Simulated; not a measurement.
Molecule: CuH (charge 0, triplet). SMILES: [CuH]
Coordinates optimised at B3LYP-D3(BJ)/def2-TZVP:
```
Cu
H 1 1.5996
```
Charge 0, spin multiplicity 3.

Quantity: vertical singlet-triplet gap (E(singlet) - E(triplet); the singlet is one closed-shell determinant, which may describe it poorly; each state is the SCF solution reached for its spin; for the singlet T1 is 0.040; for the triplet T1 is 0.086), in kcal/mol. Conventions: valence correlation only, UHF/UKS for unpaired electrons, spin-orbit terms neglected. The frozen core is the preceding noble-gas configuration, with the filled d and f shells of earlier blocks. No relativistic terms. Basis-set limits of correlation are two-point, X^-3; Hartree-Fock from the larger set. The bracket is a focal-point correction in the basis named.

| level | program | vertical singlet-triplet gap (kcal/mol) |
|---|---|---|
| HF/def2-SVPD | unnamed code | -12.1 |
| HF/def2-TZVPPD | unnamed code | -8.2 |
| PBE/def2-TZVPD | unnamed code | -54.2 |
| r2SCAN/def2-TZVPD | unnamed code | -47.7 |
| B3LYP/def2-TZVPD | unnamed code | (withheld) |
| BHLYP/def2-TZVPD | unnamed code | -46.8 |
| wB97X-V/def2-TZVPD | unnamed code | -54.7 |
| MP2/def2-SVPD | unnamed code | (withheld) |
| MP2/def2-QZVPPD | unnamed code | -84.3 |
| CCSD/def2-SVPD | unnamed code | -48.3 |
| CCSD/def2-QZVPPD | unnamed code | -50.1 |
| CCSD/CBS(def2-TZVPPD,def2-QZVPPD) | unnamed code | (withheld) |
| CCSD(T)/def2-SVPD | unnamed code | (withheld) |
| RI-MP2/CBS(def2-TZVPPD,def2-QZVPPD)+[CCSD(T)-MP2]/def2-TZVPPD | unnamed code | -58.6 |
| CCSD(T)/CBS(def2-TZVPPD,def2-QZVPPD) | unnamed code | (withheld) |

Problem. Some entries are withheld; supply them.

Solution. 
- B3LYP/def2-TZVPD, vertical singlet-triplet gap (kcal/mol): -53.7
- MP2/def2-SVPD, vertical singlet-triplet gap (kcal/mol): -73.6
- CCSD/CBS(def2-TZVPPD,def2-QZVPPD), vertical singlet-triplet gap (kcal/mol): -51.0
- CCSD(T)/def2-SVPD, vertical singlet-triplet gap (kcal/mol): -52.0
- CCSD(T)/CBS(def2-TZVPPD,def2-QZVPPD), vertical singlet-triplet gap (kcal/mol): -58.2
